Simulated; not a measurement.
Vertical ionisation from total energies

System: one molecule of potassium tert-butoxide, KOC(CH₃)₃ (C₄H₉KO), singlet, at a GFN2-xTB geometry (such geometries of metal compounds can be far from the true shape). Level: R2SCAN/STO-3G. Sums are taken with unrounded values, so a last digit can differ.

Total energies at one geometry, open shells unrestricted:

```json
[
 {"state": "charge +0, multiplicity 1", "E (Eh)": "-823.76268"},
 {"state": "charge +1, multiplicity 2", "E (Eh)": "-823.64732"},
 {"state": "charge +0, multiplicity 3", "E (Eh)": "-823.69104"}
]
```

Task: Work out the vertical ionisation energy, the singlet-triplet gap.

Result: IP = E(+1) - E(0) = 0.11535 Eh × 27.2114 eV/Eh = 3.14 eV. The triplet lies 0.07163 Eh = 1.95 eV above the singlet. All are values of this method in this basis, for the states on which the SCF converged; none is measured.
